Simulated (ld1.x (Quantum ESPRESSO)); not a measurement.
Building the TM potential for praseodymium (Pr) (PBEsol, scalar-relativistic).

Pr, norm-conserving Troullier–Martins (Kleinman–Bylander form), made with ld1.x (Quantum ESPRESSO) 7.5 (PBEsol, scalar-relativistic). Core [Kr] 4d10, reference 4f3 5s2 5p6 5d0 6s1.5 6p0 (charge +0.5). Waves: 5s (bound): rc 2.45 bohr; 5p (bound): rc 2.10 bohr; 5d (bound, empty): rc 3.10 bohr; 4f (bound): rc 1.60 bohr. Local part: all-electron potential smoothed inside 2.60 bohr (lloc = -1). Core correction: Bessel-smoothed model core inside 1.15 bohr.

Occupied shells without a wave of their own: 6s. They enter only through the test configuration that unscreens the potential, and ld1.x also counts them in the model core charge.

Does the generator finish with these settings?

Yes, a potential is produced.

Estimate the cutoffs (Ry, on a coarse ladder) from which the occupation-weighted sum of valence levels, in a spherical-Bessel basis at the reference potential, stays within 10 and 1 mRy of its value at 400 Ry.

140 Ry and 160 Ry.

What does a ghost test show?

Ghost state, extra bound levels that the all-electron valence spectrum of the same l lacks: p at -402.7 eV. A true bound ghost makes a file unfit for plane-wave use.

Which valence shell sets the plane-wave cutoff?

4f: its level needs 160 Ry to come within 1 mRy, against 30 Ry for 5s.

Tests: 4f3 5s2 5p6 5d0 6s2 6p0; 4f3 5s2 5p6 5d0 6s1 6p0; 4f3 5s2 5p6 5d0 6s0 6p0; 4f1 5s2 5p6 5d0 6s0 6p0; 4f3 5s2 5p5 5d0 6s2 6p0; 4f2 5s2 5p6 5d1 6s2 6p0; 4f3 5s2 5p6 5d1 6s1 6p0. Which has the largest error in its energy relative to the reference configuration, and how large is it?

4f1 5s2 5p6 5d0 6s0 6p0, with -1223 meV (all-electron minus pseudo) on +74.67 eV.

ld1.x takes every shell without a wave as core, so the model core holds the 6s electrons as well and exchange and correlation see them twice. This cancels in the reference configuration, but the file is broken for other ones, and its errors say nothing about a proper core correction.

Run time: the calculation behind this took 6 s of wall time on one thread (processor not recorded).
